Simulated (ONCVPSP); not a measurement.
Be (Z = 4) ONCV: all-electron and pseudo phase curves

```
Element                 : Be
Generator               : ONCVPSP 4.0.1
Type                    : optimised norm-conserving Vanderbilt (ONCV)
Functional              : Wu-Cohen
Relativity              : scalar-relativistic
Frozen core             : [He]
Valence charge          : 2
Reference configuration : 2s1 2p1
Partial waves           : 2s: rc 1.40 bohr, ncon 4, nbas 9, qcut 4.4 1/bohr, 2 projectors, debl 3.6 Ha; 2p: rc 4.00 bohr, ncon 4, nbas 8, qcut 4 1/bohr, 2 projectors, debl 0.3 Ha; d scattering state at 0.34 Ha: rc 3.60 bohr, ncon 4, nbas 8, qcut 2.5 1/bohr, 2 projectors, debl 3.2 Ha
Local potential         : polynomial inside 1.15 bohr (lpopt 3, dvloc0 4 Ha)
Core correction         : none
```

The phase is arctan(r·R′/R) of the radial function R(r), unwrapped; energies in Ha, scanned from -2 to 5 Ha. A pole is an energy at which the radial function vanishes at the test radius. The pseudo phase is shifted by a multiple of π to meet the all-electron one at the reference energy, and phase errors are pseudo minus all-electron; the curves can meet again beyond the range given. Levels narrower than the energy grid can be missing from the lists of poles.

Task: For each channel, where are the poles, and over which energies does the pseudopotential scatter like the atom?

Result:

```tsv
channel	radius (bohr)	reference energy (Ha)	poles, all-electron	poles, pseudo	unbroken range about the reference energy with phases within 0.05 rad	phase error 1 Ha above the reference energy (rad)
s	1.42	-0.22	3.78	3.78	the whole range	-0.003
p	4.07	-0.09	0.02, 0.96, 2.55, 4.76	0.02, 0.97, 2.81	below 1.4	+0.003
d	3.65	0.34	0.76, 2.41, 4.82	0.93, 3.14	0.2 to 0.7	+0.855
```

Note: no bound ghost flagged; GHOST(+) flagged for d at 87.9 eV.

Phases in the p channel:

```csv
E (Ha),all-electron,pseudo
-1.98,1.426,1.426
-1.80,1.418,1.418
-1.62,1.407,1.407
-1.44,1.395,1.395
-1.26,1.379,1.379
-1.08,1.359,1.359
-0.90,1.331,1.331
-0.72,1.288,1.288
-0.54,1.214,1.214
-0.36,1.034,1.034
-0.18,-0.066,-0.066
0.00,-1.528,-1.528
0.18,-1.938,-1.938
0.36,-3.330,-3.329
0.54,-4.379,-4.378
0.72,-4.586,-4.585
0.90,-4.684,-4.681
1.08,-4.761,-4.754
1.26,-4.853,-4.835
1.44,-5.055,-4.980
1.62,-6.380,-5.568
1.80,-7.522,-7.284
1.98,-7.699,-7.620
2.16,-7.771,-7.722
2.34,-7.815,-7.775
2.52,-7.849,-7.811
2.70,-7.881,-7.838
2.88,-7.918,-7.863
3.06,-7.969,-7.888
3.24,-8.071,-7.916
3.42,-8.462,-7.953
3.60,-10.371,-8.012
3.78,-10.769,-8.146
3.96,-10.868,-8.773
4.14,-10.916,-10.469
4.32,-10.946,-10.770
4.50,-10.969,-10.862
4.68,-10.988,-10.908
4.86,-11.005,-10.937
```

The ONCVPSP run behind this took 4.8 s (wall time) on one thread (processor not recorded).
